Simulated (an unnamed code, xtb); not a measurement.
One start, two levels: [Al(Me)(OiPr)]+ (intended: SMILES [CH3][Al+][O]C(C)C), torsions set: C8-C7-C9-H14 = 90 deg, C9-C7-C8-H11 = 90 deg.

```xyz
16

Al    -0.2119     1.0289     1.4255
C     -0.2230     2.4515     2.7806
H      0.7755     2.5230     3.2286
H     -0.9596     2.2142     3.5578
H     -0.4836     3.4037     2.3030
O     -0.2215    -0.1597     0.3474
C     -0.1476    -1.1734    -0.6911
C      1.3160    -1.4258    -0.9936
C     -0.9238    -0.6746    -1.8935
H     -0.6161    -2.0684    -0.2727
H      1.8993    -0.5246    -0.8107
H      1.4325    -1.7131    -2.0357
H      1.6991    -2.2304    -0.3683
H     -1.3375    -1.5120    -2.4526
H     -1.7366    -0.0242    -1.5756
H     -0.2617    -0.1155    -2.5491
```
Charge +1, spin multiplicity 1.

With GFN2-xTB in xtb 6.7.1 the first stationary point (very flat minimum (lowest mode 10i cm⁻¹; its symmetry is not resolved)) lies 2.67 kcal/mol below the start; the intended bonds are there; point group C1.

Question: What does PBE0/def2-TZVP, restricted as run in the unnamed code give from the same start?

Answer: The same connectivity: the first stationary point (very flat minimum (lowest mode 5i cm⁻¹; its symmetry is not resolved)) lies 4.79 kcal/mol below the start; the intended bonds are there; point group C1.
Distances (Å): Al1–C2 1.906, Al1–O6 1.597, C2–H3 1.092, C2–H4 1.093, C2–H5 1.092, O6–C7 1.444, C7–C8 1.509, C7–C9 1.509, C7–H10 1.093, C8–H11 1.093, C8–H12 1.091, C8–H13 1.091, C9–H14 1.092, C9–H15 1.091 (the first ones only); angles (°): C2–Al1–O6 179.2, Al1–C2–H3 109.5, Al1–C2–H4 109.4, Al1–C2–H5 109.5, H3–C2–H4 109.5, H3–C2–H5 109.5, H4–C2–H5 109.5, Al1–O6–C7 176.5, O6–C7–C8 108.8, O6–C7–C9 108.8, O6–C7–H10 105.0, C8–C7–C9 113.8, C8–C7–H10 110.0, C9–C7–H10 110.0 (the first ones only). PBE0: Another start of this set ends 5.44 kcal/mol lower at this level (bonds 2 Al–C, 1 Al–O, 1 C–C, 10 C–H, 1 C–O; Cs). Bonds are judged by distance (1.2 times the sum of covalent radii, 1.32 for bridging hydrogen, 1.5 where pieces are held stiffly; atoms across a flat four-ring of two O, N, S or halogen bridges, and doubly bridged s-block atoms, are not joined).
